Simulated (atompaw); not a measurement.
## Varying the PAW (atompaw) potential for Zn

Base potential:

zinc, PAW, made with atompaw 4.2.0.5 (PBE, scalar-relativistic). Core [Ar], reference 3d10 4s1 4p1. Waves: 4s (bound): rc 2.25 bohr; 4s channel at 0.55 Ry: rc 1.80 bohr; 4p (bound): rc 2.25 bohr; 4p channel at 0.55 Ry: rc 2.25 bohr; 3d (bound): rc 1.10 bohr; 3d channel at -0.4 Ry: rc 1.10 bohr. Local part: troulliermartins scheme with l = 3 at 0 Ry, radius 1.75 bohr. Core correction: smooth core density matched at 2.10 bohr. Augmentation charge: besselshape compensation charge, radius 1.70 bohr; PAW radius 2.25 bohr; waves and projectors: custom rrkj vanderbiltortho.

All-electron outer shells of the reference configuration (PBE, scalar-relativistic, ld1.x):

```tsv
shell	level (eV)	outermost node (bohr)	outermost maximum (bohr)
3s	-131.48	0.28	0.59
3p	-85.65	0.25	0.59
3d	-12.34	–	0.57
4s	-7.40	0.85	2.04
4p	-2.10	0.92	2.89
```

Cutoffs, loose and tight: the cutoffs (Ry, on a coarse ladder) from which the occupation-weighted sum of valence levels, in a spherical-Bessel basis at the reference potential, stays within 10 and 1 mRy of its value at 400 Ry. They see the waves, projectors and local potential, not the compensation charge or the core. A dash means not determined.

```csv
change,outcome,"cutoff, loose","cutoff, tight",bound ghosts
base,generated,120 Ry,200 Ry,none
core correction smooth core density matched at 1.32 bohr,generated,120 Ry,200 Ry,none
wave 4s (bound): rc 2.25 bohr becomes 4s (bound): rc 1.98 bohr,generated,120 Ry,200 Ry,none
"local potential troulliermartins scheme with l = 3 at 0 Ry, radius 1.00 bohr",failed: atompaw: The overlap operator has at least one negative eigenvalue!,–,–,–
"core [Ne] 3s2, valence charge 18; reference 3p6 3d10 4s2 4p0; waves now 4s (bound): rc 1.55 bohr; 4s channel at 3.7 Ry: rc 1.55 bohr; 3p (bound): rc 1.00 bohr; 4p (bound): rc 1.55 bohr; 3d (bound): rc 1.55 bohr; 3d channel at 0.6 Ry: rc 1.55 bohr; local potential troulliermartins scheme with l = 3 at 0 Ry, radius 1.30 bohr; core correction smooth core density matched at 1.15 bohr; augmentation besselshape compensation charge, radius 1.25 bohr; PAW radius 1.55 bohr; waves and projectors: custom rrkj vanderbiltortho",failed: atompaw: The overlap operator has at least one negative eigenvalue!,–,–,–
"augmentation besselshape compensation charge, radius 2.16 bohr; PAW radius 2.25 bohr; waves and projectors: custom rrkj vanderbiltortho",generated,120 Ry,200 Ry,none
```

Problem. What comes out with this change to the base: augmentation besselshape compensation charge, radius 1.70 bohr; PAW radius 2.25 bohr; waves and projectors: custom polynom gramschmidtortho?

Solution. outcome: generated; cutoff, loose: 140 Ry; cutoff, tight: 230 Ry; bound ghosts: none.

Time and hardware: 7 timed runs behind this (2 unconverged or failed) lasted 6.7 to 11 s of wall time each (median 11 s), on one thread (processor not recorded).
